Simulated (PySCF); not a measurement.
Several orderings of computed values.

Species are written as SMILES; each is one conformer at its optimised geometry, gas phase, non-relativistic unless stated. Electronic properties by PySCF.

The conformers computed, where there is a choice (atom-mapped SMILES and torsion angles):
- `[CH:1]#[C:2][C:3]1[CH2:4][CH:5]([NH:6][CH:7]=[O:8])[CH2:9]1`: C4–C5–N6–C7 128°, C5–N6–C7–O8 0°
- `[CH3:1][CH:2][CH2:3][NH:4][CH:5]([CH3:6])[CH3:7]`: C1–C2–C3–N4 -135°, C2–C3–N4–C5 71°, C3–N4–C5–C6 -72°
- `[CH2:1]=[CH:2][CH2:3][NH:4][CH:5][C:6]#[C:7][CH:8]=[O:9]`: C1–C2–C3–N4 125°, C2–C3–N4–C5 90°, C3–N4–C5–C6 -164°
- `[CH3:1][CH2:2][C@@H:3]([CH3:4])[C@H:5]([CH3:6])[NH:7]`: C1–C2–C3–C4 176°, C2–C3–C5–C6 -64°, H–N7–C5–C3 134°
- `[CH2:1][C@@H:2]([CH3:3])[C:4]([CH3:5])([CH3:6])[F:7]`: C1–C2–C4–C5 -67°
- `[CH3:1][CH2:2][C@@H:3]([CH3:4])[CH:5][CH2:6][F:7]`: C1–C2–C3–C4 174°, C2–C3–C5–C6 105°, C3–C5–C6–F7 -119°
- `[CH3:1][CH2:2][CH2:3][N:4][CH:5]([CH3:6])[CH3:7]`: C1–C2–C3–N4 -176°, C2–C3–N4–C5 -178°, C3–N4–C5–C6 -100°
- `[CH3:1][CH:2][C:3]([CH3:4])([CH3:5])[CH2:6][NH2:7]`: C1–C2–C3–C4 -46°, C2–C3–C6–N7 59°, H–N7–C6–C3 -59°, H–N7–C6–C3 -178°

Question: Rank by isotropic g value, lowest first (unrestricted B3LYP/pcH-1, mean-field spin–orbit at GFN2-xTB geometries).
A. `C[Si@H]1C=[C]C=C1` [radical]
B. `C(CN[CH]C#CC=O)=C` [radical]
C. `C#C[C]1CC(NC=O)C1` [radical]
D. `C(C)(C)NC[CH]C` [radical]

Answer: A (2.00195), D (2.00259), C (2.00274), B (2.00399).

Give the two extremes of that set as shifts from the free-electron value 2.002319.

`C[Si@H]1C=[C]C=C1` [doublet state]: -360 ppm; `C=CCN[CH]C#CC=O` [doublet state]: +1670 ppm.

Question: Rank by smallest rotational constant, lowest first (GFN2-xTB).
A. `[CH2][C@@H](C)C(C)(C)F` [radical]
B. `[C@H]([C@@H](CC)C)([NH])C` [radical]
C. `C[Si@H]1C=[C]C=C1` [radical]
D. `C#C[C]1CC(NC=O)C1` [radical]
E. `CC[C@@H](C)[CH]CF` [radical]
F. `CCC[N]C(C)C` [radical]
G. `C[CH]C(C)(C)CN` [radical]

Answer: D (0.677 GHz), F (0.986 GHz), E (1.220 GHz), B (1.608 GHz), G (1.762 GHz), A (1.915 GHz), C (2.021 GHz).

Give the two extremes of that set in cm⁻¹.

`C#C[C]1CC(NC=O)C1` [doublet state]: 0.0226 cm⁻¹; `C[Si@H]1C=[C]C=C1` [doublet state]: 0.0674 cm⁻¹.

Timing: 9 timed runs behind this (inputs of 13 to 21 atoms) needed 31 s to 2.2 min of wall time each (median 88 s), on one thread of various Arm Neoverse and Intel Xeon processors. The hosts were shared with other jobs, which can slow a run.
